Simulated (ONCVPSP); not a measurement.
**Pseudopotential generation for H: ONCV, PBE, non-relativistic.**

The input file (ONCVPSP 4.0.1):

```
# ATOM AND REFERENCE CONFIGURATION
# atsym  z   nc   nv     iexc    psfile
  H 1.00    0    1        4      upf
#
#   n    l    f
    1    0    1.00
#
# PSEUDOPOTENTIAL AND OPTIMIZATION
# lmax
    1
#
#   l,   rc,      ep,       ncon, nbas, qcut
    0    0.70    0.00    5   10    9.20
    1    0.60    0.14    4    8   14.90
#
# LOCAL POTENTIAL
# lloc, lpopt,  rc(5),   dvloc0
    4    5    0.45    3.00
#
# VANDERBILT-KLEINMAN-BYLANDER PROJECTORs
# l, nproj, debl
    0    3    1.60
    1    2    3.30
#
# MODEL CORE CHARGE
# icmod, fcfact, rcfact
    0    0.00    0.00
#
# LOG DERIVATIVE ANALYSIS
# epsh1, epsh2, depsh
   -2.00    5.00    0.02
#
# OUTPUT GRID
# rlmax, drl
    6.00    0.01
#
# TEST CONFIGURATIONS
# ncnf
    1
# nvcnf
#   n    l    f
    1
    1    0    0.50
#
```

Command:

```bash
oncvpspnr.x < H.dat > H.out
```

The program printed (shortened: citation, most of the input echo, consistency checks and plot data are left out):

```
ONCVPSP  (Optimized Norm-Conservinng Vanderbilt PSeudopotential)
scalar-relativistic version 4.0.1

#   n    l    f        energy (Ha)
    1    0    1.00    -2.3859990E-01

Reference configufation results
  iterations    20
  all-electron total energy (Ha)   -4.58928593D-01

Begin loop to  construct optimized pseudo wave functions
and semi-local pseudopoentials for all angular momenta

   Wellstate for l =  0  n =  2
     eigenvalue =   1.3614
     asymptotic potential =   1.8614
     half-point radius =  2.3274

   Wellstate for l =  0  n =  3
     eigenvalue =   2.9614
     asymptotic potential =   3.4614
     half-point radius =  2.6191

Calculating optimized projector #   1

 for l=   0

    Fraction of norm inside rc  0.151406
    Optimizing pswf for qcut=   9.21 a_B^-1,  ecut=  42.41 Ha
    Residual kinetic energy error=  1.61D-04 Ha

    Energy error per electron        Cutoff
         Ha          eV             Ha
         0.01000     0.27211       11.32
         0.00100     0.02721       27.70
         0.00010     0.00272       47.81
         0.00001     0.00027      469.86

Calculating optimized projector #   2

 for l=   0

    Fraction of norm inside rc  0.124409
    Optimizing pswf for qcut=   9.21 a_B^-1,  ecut=  42.41 Ha
    Residual kinetic energy error=  2.12D-04 Ha

    Energy error per electron        Cutoff
         Ha          eV             Ha
         0.01000     0.27211       13.71
         0.00100     0.02721       30.74
         0.00010     0.00272       48.36
         0.00001     0.00027      194.39

Calculating optimized projector #   3

 for l=   0

    Fraction of norm inside rc  0.075401
    Optimizing pswf for qcut=   9.21 a_B^-1,  ecut=  42.41 Ha
    Residual kinetic energy error=  2.37D-04 Ha

    Energy error per electron        Cutoff
         Ha          eV             Ha
         0.01000     0.27211       14.21
         0.00100     0.02721       31.39
         0.00010     0.00272       48.71
         0.00001     0.00027      108.46

   Wellstate for l =  1  n =  2
     eigenvalue =   0.1400
     asymptotic potential =   0.6400
     half-point radius =  7.8562

   Wellstate for l =  1  n =  3
     eigenvalue =   3.4400
     asymptotic potential =   3.9400
     half-point radius =  2.0458

Calculating optimized projector #   1

 for l=   1

    Fraction of norm inside rc  0.000645
    Optimizing pswf for qcut=  14.93 a_B^-1,  ecut= 111.49 Ha
    Residual kinetic energy error=  2.36D-09 Ha

    Energy error per electron        Cutoff
         Ha          eV             Ha
         0.01000     0.27211        0.87
         0.00100     0.02721        2.41
         0.00010     0.00272        6.77
         0.00001     0.00027       16.95

Calculating optimized projector #   2

 for l=   1

    Fraction of norm inside rc  0.026249
    Optimizing pswf for qcut=  14.93 a_B^-1,  ecut= 111.49 Ha
    Residual kinetic energy error=  1.66D-07 Ha

    Energy error per electron        Cutoff
         Ha          eV             Ha
         0.01000     0.27211        8.75
         0.00100     0.02721       13.88
         0.00010     0.00272       35.43
         0.00001     0.00027       63.33

Construct Vanderbilt / Kleinmman-Bylander projectors

B matrix Hermiticity error, ll=   0
   1   2    3.2159E-10
   1   3    8.2634E-10
   2   3   -1.3132E-09

  Orthonormal projector coefficients -6.3653E+02 -9.5043E+00 -2.4772E+00

B matrix Hermiticity error, ll=   1
   1   2    3.7190E-11

  Orthonormal projector coefficients -3.1413E+00 -6.8467E-01

Pseudoatom total energy   -0.458870

Diagnostic tests using Vanderbilt-Kleinman-Bylander pseudopotentials
  1 or more projectors used as specified by nproj input data

   l    rcore       rmatch      e in        delta e   norm test  slope test

   0   0.7004018   0.7216675  -0.2385999   0.0000000   1.0000000   1.0000000
   0   0.7004018   0.7216675   1.3614001   0.0000000   1.0000000   1.0000000
   0   0.7004018   0.7216675   2.9614001   0.0000000   1.0000000   1.0000000

   1   0.6031116   0.6214234   0.1400000  -0.0000000   1.0000000   1.0000000
   1   0.6031116   0.6214234   3.4400000  -0.0000000   1.0000000   1.0000000

 Testing for bound ghosts
   n   l    E NL Schr. Eq   E Basis Diag.   E Cutoff

       0                       -3.456104   1134.06  WARNING - GHOST(-)
   1   0       -0.238600        0.100813   1134.06

 Testing for highly-localized positive-energy ghosts
       l    <radius>/rc     E Basis Diag.   E Cutoff

Test configuration 0

   n   l     f        eae           eps        diff
   1   0  1.0000   -0.23859990   -0.23859990    0.00D+00

    Total energies and differences
      AE_ref= -4.58928593D-01  AE_tst= -4.58928593D-01  dif=  0.00D+00
      PS_ref= -4.58870125D-01  PS_tst= -4.58870125D-01  dif= -3.17D-11
      PSP excitation error=  3.17D-11

Test configuration 1

   n   l     f        eae           eps        diff
   1   0  0.5000   -0.46600727   -0.46597319    3.41D-05

    Total energies and differences
      AE_ref= -4.58928593D-01  AE_tst= -2.83942758D-01  dif=  1.75D-01
      PS_ref= -4.58870125D-01  PS_tst= -2.83890622D-01  dif=  1.75D-01
      PSP excitation error=  6.33D-06
```

oncvpspnr.x prints “scalar-relativistic version” in its banner although the run is non-relativistic.

Note: ghosts flagged at negative energy: s at -94.0 eV; no localised positive-energy state flagged. A true bound ghost makes a file unfit for plane-wave use.

The run took about 3 s on one core of a shared server CPU.
